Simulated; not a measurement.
Reaction (atomization): `C[B-](C)([NH3+])O` → B• + 2 C• + 10 H• + N• + O•

Calculated with an electronic-structure code (gas phase, PBE0-D4/def2-TZVP geometries, no zero-point term in ΔE). CCSD(T)/CBS adds triple-zeta CCSD(T) − MP2 to the extrapolated MP2 energy (def2 sets, frozen cores). This one scheme is used for every species, atoms too. DFT in def2-TZVPP. HSE06 is defined as in plane-wave codes. Open shells (•) are unrestricted, without spin–orbit coupling. Spin–orbit coupling would lower the free atoms: a little for B, C, O. Each species was taken in one conformer, which may not be the lowest.

`C[B-](C)([NH3+])O`:

```xyz
15

C    -0.314   -0.715    1.407
B    -0.243    0.211    0.093
C     1.118    1.049   -0.111
N    -0.273   -0.915   -1.202
O    -1.464    0.952   -0.116
H    -0.286   -0.084    2.301
H     0.518   -1.423    1.499
H    -1.248   -1.288    1.465
H     1.224    1.788    0.690
H     1.147    1.607   -1.058
H     2.022    0.430   -0.077
H     0.455   -1.619   -1.135
H    -0.186   -0.436   -2.092
H    -1.178   -1.374   -1.178
H    -1.293    1.817   -0.488
```

CCSD(T)/CBS gives +58.65 eV.

Another level gave +56.97 eV. Which?
A. BHLYP/def2-TZVPP
B. ωB97M-V/def2-TZVPP
C. CCSD(T)/def2-TZVPP
D. HSE06/def2-TZVPP

A. BHLYP 56.97, HSE06 58.55, CCSD(T)/def2-TZVPP 57.31, ωB97M-V 58.90 eV.

Largest T1 diagnostic among the species: 0.014.

The D4 term adds +0.43 eV with B3LYP and +0.23 eV with PBE0; it sums over pairs of atoms, weighted by their polarisabilities, and B3LYP, whose exchange is more repulsive, gets the larger term. At CCSD(T), def2-SVP lies −2.74 eV from the extrapolated value and def2-TZVPP −1.34 eV: correlation converges slowly with the basis, and small sets miss more of it in the bonded molecule than in its fragments.

B3LYP here is the variant with VWN-RPA as its local correlation; programs differ in this.

For atomizations the MP2-based limit and the directly extrapolated one differ by several kJ/mol either way, and by 10 to 25 for some Ge, Se and Sn compounds, so smaller differences from it don't rank the levels.

Wall-clock times of runs on species here (15 atoms): PBE0-D4/def2-TZVPP single point, 3 s; B97M-V/def2-TZVPP single point, 9.5 s; CCSD(T)/def2-SVP single point, 9.5 s; PBE0-D4/def2-TZVP relaxation, 78 s; PBE0-D4/def2-TZVP vibrational analysis, 3.1 min; CCSD(T)/def2-TZVPP single point, 13 min. They ran on 4 threads of Arm Neoverse V2. The hosts were shared with other jobs. The program was a development build.
